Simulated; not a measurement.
Results of a calculation; reference values are marked as such.
Species: the berkelium ion Bk8+. Configuration: [Hg] 5f6 6p3 (the NIST ground configuration).

Level of theory: scalar-relativistic Kohn-Sham, LB94 model potential, spin-polarised, spherical densities, finite nucleus; open shells are filled with parallel spins first (spin-orbit coupling, left out, can overturn this in heavy ions); Fermi nuclear charge, rms radius 5.82 fm (estimated from 0.836 A^(1/3) + 0.57 fm) (a radial shooting solver on a logarithmic mesh with Libxc functionals).

Energy parts (eV):
kinetic: 1050887.49
electron-nucleus: -2220535.24
Hartree: 312016.19
(The LB94 potential has no energy functional, so no total or exchange-correlation energy is given.)

Orbitals (lengths in bohr, moments of r in powers of bohr; <r^-3> diverges for s and p1/2):
[
 {"orbital": "1s up", "occ.": "1", "eigenvalue (eV)": "-132582.4", "<r^2>": "0.0002241", "<r^-3>": "-"},
 {"orbital": "1s down", "occ.": "1", "eigenvalue (eV)": "-132582.3", "<r^2>": "0.0002241", "<r^-3>": "-"},
 {"orbital": "2s up", "occ.": "1", "eigenvalue (eV)": "-25431.91", "<r^2>": "0.003321", "<r^-3>": "-"},
 {"orbital": "2s down", "occ.": "1", "eigenvalue (eV)": "-25431.82", "<r^2>": "0.003321", "<r^-3>": "-"},
 {"orbital": "2p up", "occ.": "3", "eigenvalue (eV)": "-20750.48", "<r^2>": "0.003058", "<r^-3>": "60040"},
 {"orbital": "2p down", "occ.": "3", "eigenvalue (eV)": "-20750.34", "<r^2>": "0.003058", "<r^-3>": "60040"},
 {"orbital": "3s up", "occ.": "1", "eigenvalue (eV)": "-6631.468", "<r^2>": "0.02129", "<r^-3>": "-"},
 {"orbital": "3s down", "occ.": "1", "eigenvalue (eV)": "-6631.081", "<r^2>": "0.02129", "<r^-3>": "-"},
 {"orbital": "3p up", "occ.": "3", "eigenvalue (eV)": "-5348.311", "<r^2>": "0.02332", "<r^-3>": "14860"},
 {"orbital": "3p down", "occ.": "3", "eigenvalue (eV)": "-5347.856", "<r^2>": "0.02331", "<r^-3>": "14860"},
 {"orbital": "3d up", "occ.": "5", "eigenvalue (eV)": "-4320.873", "<r^2>": "0.01950", "<r^-3>": "1570"},
 {"orbital": "3d down", "occ.": "5", "eigenvalue (eV)": "-4320.555", "<r^2>": "0.01950", "<r^-3>": "1570"},
 {"orbital": "4s up", "occ.": "1", "eigenvalue (eV)": "-1835.662", "<r^2>": "0.09738", "<r^-3>": "-"},
 {"orbital": "4s down", "occ.": "1", "eigenvalue (eV)": "-1834.772", "<r^2>": "0.09745", "<r^-3>": "-"},
 {"orbital": "4p up", "occ.": "3", "eigenvalue (eV)": "-1418.594", "<r^2>": "0.1152", "<r^-3>": "3997"},
 {"orbital": "4p down", "occ.": "3", "eigenvalue (eV)": "-1417.985", "<r^2>": "0.1153", "<r^-3>": "3991"},
 {"orbital": "4d up", "occ.": "5", "eigenvalue (eV)": "-1028.191", "<r^2>": "0.1246", "<r^-3>": "390.0"},
 {"orbital": "4d down", "occ.": "5", "eigenvalue (eV)": "-1027.678", "<r^2>": "0.1247", "<r^-3>": "389.4"},
 {"orbital": "4f up", "occ.": "7", "eigenvalue (eV)": "-625.8661", "<r^2>": "0.1193", "<r^-3>": "89.65"},
 {"orbital": "4f down", "occ.": "7", "eigenvalue (eV)": "-625.2058", "<r^2>": "0.1195", "<r^-3>": "89.54"},
 {"orbital": "5s up", "occ.": "1", "eigenvalue (eV)": "-512.8683", "<r^2>": "0.4000", "<r^-3>": "-"},
 {"orbital": "5s down", "occ.": "1", "eigenvalue (eV)": "-512.5121", "<r^2>": "0.3992", "<r^-3>": "-"},
 {"orbital": "5p up", "occ.": "3", "eigenvalue (eV)": "-378.9400", "<r^2>": "0.5125", "<r^-3>": "1023"},
 {"orbital": "5p down", "occ.": "3", "eigenvalue (eV)": "-378.1754", "<r^2>": "0.5113", "<r^-3>": "1029"},
 {"orbital": "5d up", "occ.": "5", "eigenvalue (eV)": "-246.7390", "<r^2>": "0.6868", "<r^-3>": "83.68"},
 {"orbital": "5d down", "occ.": "5", "eigenvalue (eV)": "-245.6515", "<r^2>": "0.6837", "<r^-3>": "84.30"},
 {"orbital": "6s up", "occ.": "1", "eigenvalue (eV)": "-171.6281", "<r^2>": "1.703", "<r^-3>": "-"},
 {"orbital": "6s down", "occ.": "1", "eigenvalue (eV)": "-169.5521", "<r^2>": "1.688", "<r^-3>": "-"},
 {"orbital": "6p up", "occ.": "3", "eigenvalue (eV)": "-134.2049", "<r^2>": "2.334", "<r^-3>": "223.2"},
 {"orbital": "6p down", "occ.": "0", "eigenvalue (eV)": "-131.6732", "<r^2>": "2.323", "<r^-3>": "227.1"},
 {"orbital": "5f up", "occ.": "6", "eigenvalue (eV)": "-123.7162", "<r^2>": "1.216", "<r^-3>": "11.64"},
 {"orbital": "5f down", "occ.": "0", "eigenvalue (eV)": "-122.0723", "<r^2>": "1.197", "<r^-3>": "11.89"}
]

The highest occupied level is 5f up at -123.72 eV. The configuration is held as typed, so some empty levels lie below it. Spin moment in Bohr magnetons: 9. Summed over all electrons, <r^2> = 32.62 bohr^2, which gives a Langevin (diamagnetic) susceptibility term of -25.8 x 10^-6 cm^3/mol. For comparison, the ionisation energy in NIST's Atomic Spectra Database is 130 eV (theoretical). In exact Kohn-Sham theory the highest level is minus the ionisation energy, but local and semilocal functionals leave it too shallow, through self-interaction and a potential that decays too fast; potentials with the right tail come closer.

The run behind this took 0.4 s of wall time on one thread (processor not recorded).
